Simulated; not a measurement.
The numbers below are computed, except where a source is named.
Initial-state core-level shifts of neutral seaborgium when its valence configuration changes from [Rn] 5f14 6d4 7s2. Level of theory: scalar-relativistic Kohn-Sham, LDA (Slater exchange, Perdew-Wang correlation), spin-polarised, spherical densities, finite nucleus; open shells are filled with parallel spins first (spin-orbit coupling, left out, can overturn this in heavy ions); Fermi nuclear charge, rms radius 5.97 fm (estimated from 0.836 A^(1/3) + 0.57 fm) (a radial shooting solver on a logarithmic mesh with Libxc functionals). Shifts are changes of the shell-averaged eigenvalues in eV (positive: less bound); the change of the density at the nucleus, which sets a Mossbauer isomer shift, is in e/bohr^3, on a base of 2.33e+07.

valence                    2p       3d       4s       6p  density at nucleus
5f13 6d4 7s2 7p1      -10.649  -11.186  -11.040   -5.941                +664
5f14 6d4 7s1 7p1       -1.753   -1.755   -1.761   -1.726                -606
5f12 6d4 7s2 7p2      -21.866  -22.981  -22.646  -11.993               +1372
5f14 6d5 7s1           +1.381   +1.371   +1.360   +1.296                -684
5f14 6d4.5 7s1 7p0.5   -0.165   -0.172   -0.182   -0.203                -647
5f14 6d2 7s2 7p2       -6.943   -6.909   -6.883   -6.524                +400
5f13 6d5 7s2           -7.018   -7.569   -7.436   -2.514                +454
5f14 6d4 7s1.5 7p0.5   -0.926   -0.927   -0.930   -0.913                -290
5f14 6d3 7s2 7p1       -3.422   -3.408   -3.398   -3.255                +194

Run times: 10 timed runs behind this took 0.43 to 0.48 s of wall time each (median 0.46 s), on one thread (processor not recorded).
